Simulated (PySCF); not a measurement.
Constitutional and geometric isomers with formula C2H4OS. Isolated molecules, 0 K electronic values unless said otherwise. One relaxed conformer stands for each flexible species; it need not be the lowest. Strings in code marks are SMILES.

Quantity: vertical ionisation energy (energy after one electron is removed minus that of the parent at the parent's geometry), in eV.

Level 1: B3LYP/6-31G* // r2SCAN-D4/def2-TZVP (PySCF)
Level 2: minus the HOMO energy of HF/6-31G* // r2SCAN-D4/def2-TZVP (PySCF)
Level 3: minus the HOMO energy of HF/STO-3G // r2SCAN-D4/def2-TZVP (PySCF)
Level 4: minus the HOMO energy of PBE-D3(BJ)/def2-TZVP // r2SCAN-D4/def2-TZVP (PySCF)

```csv
species,level 1,level 2,level 3,level 4
`COC=S` (C–O–C–S torsion 0°),9.08,9.52,6.23,5.53
"`O/C=C/S` (H–O–C–C torsion -180°, C–C–S–H torsion 0°)",…,8.26,5.86,4.69
`CC(=O)S` (O–C–S–H torsion 0°),10.15,10.65,7.58,6.23
`C1OCS1`,8.92,9.60,…,5.35
"`O/C=C\S` (H–O–C–C torsion 0°, C–C–S–H torsion -99°)",9.02,9.53,…,…
`CC(O)=S` (S–C–O–H torsion 0°),9.04,9.50,…,…
```

Task: Some entries are withheld; supply them.

Result: 
- `O/C=C/S` (H–O–C–C torsion -180°, C–C–S–H torsion 0°), level 1: 7.83
- `C1OCS1`, level 3: 7.19
- `O/C=C\S` (H–O–C–C torsion 0°, C–C–S–H torsion -99°), level 3: 7.17
- `O/C=C\S` (H–O–C–C torsion 0°, C–C–S–H torsion -99°), level 4: 5.79
- `CC(O)=S` (S–C–O–H torsion 0°), level 3: 6.16
- `CC(O)=S` (S–C–O–H torsion 0°), level 4: 5.51
